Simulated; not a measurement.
A set of 12 reactions (group exchange), with CCSD(T)/CBS values in kJ/mol:

```tsv
reaction	ΔE
`C#CB(C)C` + CH₄ → `CB(C)C` + `C#C`	57.6
`BN(C)CF` + `C[SiH2]O` → `C[SiH](O)CF` + `BNC`	-18.0
`OPN[SiH3]` + `[InH3]` → `O[PH][InH2]` + `N[SiH3]`	-10.4
`[F][GeH2][SiH3]` + `BO[SiH3]` → `BO[SiH2][GeH2][F]` + SiH₄	7.4
`OP[SiH2][GaH2]` + `CC` → `CC[SiH2]PO` + `[GaH3]`	66.0
`FCC(F)Br` + SiH₄ → `FCC([SiH3])Br` + H–F	-85.3
`BO[SiH2]C` + `C1CC1` → `BC1CC1` + `C[SiH2]O`	110.9
`B[NH][GeH]([CH3])[F]` + `C#CCC` → `C#[C][GeH]([CH3])[F]` + `BNCC`	41.7
`CC(=O)[O][GeH3]` + `BCC=N` → `B[CH]([GeH3])C=N` + `CC(=O)O`	18.0
`NB(Cl)[O][GeH3]` + `CCC#N` → `C[CH]([GeH3])C#N` + `NB(O)Cl`	31.9
`[CH3][Al]([SiH3])[O][SiH3]` + BH₃ → `[BH2][Al]([SiH3])[O][SiH3]` + CH₄	23.6
`CC1=CC1F` + `[SnH4]` → `CC1=C[CH]1[SnH3]` + H–F	-31.4
```

Computed with an electronic-structure code on PBE0-D4/def2-TZVP structures; ΔE is electronic, products minus reactants. CCSD(T)/CBS is the MP2 limit (def2-TZVPP, def2-QZVPP) plus CCSD(T) − MP2 in def2-TZVPP, frozen cores. This one scheme is used for every species. DFT in def2-TZVPP. B3LYP here is the variant with VWN-RPA as its local correlation; programs differ in this. Elements past krypton have def2 core potentials. For Br, Ga, Ge, In, Sn outer-core shells are correlated without core-valence functions, which leaves a few kJ/mol of doubt a bond. Scalar relativity is left out up to krypton. One conformer a species, not always the lowest. Close contacts that the SMILES don't draw, and that count in the energies: Ga···O 2.19 Å in `OP[SiH2][GaH2]`.

Give the mean, mean absolute and largest difference (level minus CCSD(T)/CBS, kJ/mol) for: PBE-D4, PBE0-D4, B3LYP-D4, ωB97X-V, ωB97M-V, r2SCAN, HF/def2-TZVPP, MP2/def2-TZVPP, CCSD/def2-TZVPP, CCSD(T)/def2-TZVPP, HF/def2-QZVPP, SCS-MP2/def2-QZVPP, HF/CBS(def2), CCSD/CBS(def2). (Estimate.)

The program gave:
| level | mean | mean absolute | largest |
| --- | --- | --- | --- |
| PBE-D4 | 0.8 | 7.6 | 20.2 |
| PBE0-D4 | 1.7 | 5.1 | 19.6 |
| B3LYP-D4 | 5.0 | 6.7 | 22.5 |
| ωB97X-V | 5.8 | 7.4 | 29.5 |
| ωB97M-V | 4.4 | 5.9 | 24.2 |
| r2SCAN | 4.9 | 6.2 | 28.8 |
| HF/def2-TZVPP | 13.7 | 16.7 | 45.1 |
| MP2/def2-TZVPP | 0.3 | 3.2 | 7.3 |
| CCSD/def2-TZVPP | 3.5 | 4.4 | 13.0 |
| CCSD(T)/def2-TZVPP | 2.5 | 3.3 | 8.5 |
| HF/def2-QZVPP | 13.9 | 17.3 | 44.6 |
| SCS-MP2/def2-QZVPP | 2.1 | 3.5 | -8.0 |
| HF/CBS(def2) | 13.9 | 17.4 | 44.5 |
| CCSD/CBS(def2) | 1.0 | 1.9 | 4.6 |

The largest T1 diagnostic in the set is 0.015, for `O[PH][InH2]` (customary mark 0.02).

CCSD(T)/CBS is a level of theory with its own doubt, and the functionals carry their triple-zeta basis error, so these figures describe this set and don't rank the functionals.

Wall-clock times of runs on species here (2 to 14 atoms): PBE-D4/def2-TZVPP single point (44 runs), 0.2 to 7 s each on 2 to 4 threads, plus one NVIDIA H100 GPU for 2 of the runs; B97M-V/def2-TZVPP single point (35 runs), 0.45 to 19 s each on 2 to 4 threads; PBE0-D4/def2-TZVP relaxation (44 runs), 0.76 s to 3.7 min each on 2 to 4 threads, plus one NVIDIA H100 GPU for 4 of the runs; PBE0-D4/def2-TZVP vibrational analysis (35 runs), 1.2 s to 4.8 min each on 2 to 4 threads, plus one NVIDIA H100 GPU for one of the runs. They ran on various AMD EPYC, Arm Neoverse and Intel Xeon processors (where recorded). Some hosts and some GPUs were shared, and the program was a development build.
